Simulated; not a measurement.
Input (X2C-CCSD(T)/cc-pVTZ-DK):

Input:
```yaml
crystal:
  periodic: [false, false, false]
  atoms:
    - {symbol: C, position_ang: [1.58127501, -0.59400284, -0.55015376]}
    - {symbol: C, position_ang: [0.84204229, 0.27288941, 0.17360442]}
    - {symbol: C, position_ang: [-0.57247051, 0.59247619, -0.21688990]}
    - {symbol: O, position_ang: [-1.52558098, -0.31873362, 0.40883161]}
    - {symbol: H, position_ang: [2.55341308, -0.76711291, -0.03601969]}
    - {symbol: H, position_ang: [1.14172926, 0.73889377, 1.13210057]}
    - {symbol: H, position_ang: [-0.66889557, 0.50859802, -1.30628459]}
    - {symbol: H, position_ang: [-0.89138258, 1.59414008, 0.09864707]}
    - {symbol: H, position_ang: [-1.03529703, -1.15282642, 0.40153930]}
basis:
  gaussian:
    orbitals: cc-pVTZ-DK
total_charge: -1
magnetization: {spin_polarized: false}
correlation: {method: ccsd_t, electrons: outside_noble_gas}
```

Output:

```
WARN dft: RAYON_NUM_THREADS=4 ignored (pool sized by the plan → 4); use --threads N
Functional definition: HF
integrals: 0.71 GiB planned
1094 factors; integrals over basis functions are off by at most 1.1e-3 eV
mean field: 0.68 GiB planned
mean field evaluation 1: about -5206.1466 eV, gradient 3.0e1 eV
mean field evaluation 2: about -5206.1505 eV, gradient 3.0e1 eV
mean field evaluation 4: about -5208.8837 eV, gradient 4.1e0 eV
mean field evaluation 8: about -5208.9595 eV, gradient 2.0e-1 eV
mean field evaluation 16: about -5208.9501 eV, gradient 1.1e0 eV
mean field -5208.95988672 eV, -191.4257450773 hartree, gradient 7.0e-6 eV, S^2 0.000000; 0 other end points of the search recorded, 0 dependent functions left out
4 core orbitals not correlated
reference -5208.95988672 eV, -191.4257450773 hartree; 12, 12 occupied and 174, 174 virtual orbitals, 1094 factors
second order -20.49217539 eV of doubles, -0.00000000 eV of singles
coupled cluster: 2.19 GiB planned
cycle   1  -20.60439697 eV  change   -1.1e-1 eV  update   9.8e-2
cycle   2  -21.12024785 eV  change   -5.2e-1 eV  update   2.9e-2
cycle   3  -21.22770515 eV  change   -1.1e-1 eV  update   1.5e-2
cycle   4  -21.21728218 eV  change    1.0e-2 eV  update   4.8e-3
cycle   5  -21.21646642 eV  change    8.2e-4 eV  update   2.8e-3
cycle   6  -21.21754364 eV  change   -1.1e-3 eV  update   1.0e-3
cycle   7  -21.21686723 eV  change    6.8e-4 eV  update   4.0e-4
cycle   8  -21.21677932 eV  change    8.8e-5 eV  update   1.5e-4
cycle   9  -21.21684746 eV  change   -6.8e-5 eV  update   5.8e-5
cycle  10  -21.21682168 eV  change    2.6e-5 eV  update   2.6e-5
perturbative correction -0.93414892 eV, -0.0343293396 hartree
Total energy: -5231.11085733 eV, -192.2397782324 hartree
Relativity: scalar
```
